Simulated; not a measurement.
Harmonic frequencies (cm⁻¹) at PBE0-D4/def2-TZVP from the program: 52, 185, 234, 267, 272, 361, 400, 500, 537, 779, 901, 954, 1087, 1088, 1121, 1142, 1174, 1259, 1313, 1440, 1456, 1470, 1481, 1489, 1499, 1560, 1640, 2589, 2993, 3001, 3031, 3040, 3137, 3144, 3647, 3745.

Each molecule was computed in one conformer, which needn't be the lowest.

(1) Which molecule is it?
A. `CCB(N)N`
B. `CBOC(C)=O`
C. `CN(C)BN`
D. `CCB(O)O`

Results:

(1) C.

Wall times of runs on species here: PBE0-D4/def2-TZVP vibrational analysis (4 runs), 1.9 to 4.5 min each. They ran on 4 threads of Intel Xeon 6975P-C or Intel Xeon at 2.5 GHz (where recorded). Some shared hosts; development build.
